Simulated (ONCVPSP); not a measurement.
**Building the ONCV potential for U (PBEsol, scalar-relativistic).**

ONCVPSP 4.0.1 input, shortened (lines: element, Z, core and valence counts, functional; n l f; lmax; l rc ep ncon nbas qcut; lloc lpopt rc5 dvloc0; l nproj debl; icmod fcfact rcfact), PBEsol, scalar-relativistic:

```
  U 92.00   12    6  -116133      upf
    1    0    2.00
    2    0    2.00
    2    1    6.00
    3    0    2.00
    3    1    6.00
    3    2   10.00
    4    0    2.00
    4    1    6.00
    4    2   10.00
    4    3   14.00
    5    0    2.00
    5    1    6.00
    5    2   10.00
    5    3    3.00
    6    0    2.00
    6    1    6.00
    6    2    1.00
    7    0    1.00
    3
    0    2.65    0.00    4    7    4.80
    1    2.65    0.00    3    6    6.00
    2    1.40    0.00    4    8    9.10
    3    1.70    0.00    4    8   11.40
    4    4    0.90    0.00
    0    3    3.00
    1    2    2.20
    2    2    3.60
    3    3    3.40
    3    3.75    1.50
```

Poles of the logarithmic derivatives, all-electron (AE) and pseudo (PS). Narrow ghost or core levels that the grid stepped over were put in at their known energies. s: poles at -1.9, 1.8 (AE) and -1.9, 1.8 (PS) Ha. p: poles at -0.8, 3.0 (AE) and -4.0, -0.8, 2.9 (PS) Ha. d: poles at -3.2 (AE) and -3.2 (PS) Ha. f: poles at 0.5 (AE) and 0.5 (PS) Ha. Test radii: s 2.69, p 2.69, d 1.42, f 1.73 bohr.

- Cutoffs needed: 44 Ha and 55 Ha (the cutoffs (Ha) at which the residual kinetic energy of the hardest occupied pseudo-wave falls to 1 and 0.1 mHa per electron)
- Ghost test: ghosts flagged at negative energy: s at -169.8 eV, p at -109.5 eV; no localised positive-energy state flagged; a true bound ghost makes a file unfit for plane-wave use
- Configuration tests: 1 of 4 tests not solved or not reliable
- rms error of d²Exc/dni dnj: 3.37 mHa without and 1.43 mHa with the model core

The ONCVPSP run behind this took 6.4 s on one thread (processor not recorded).
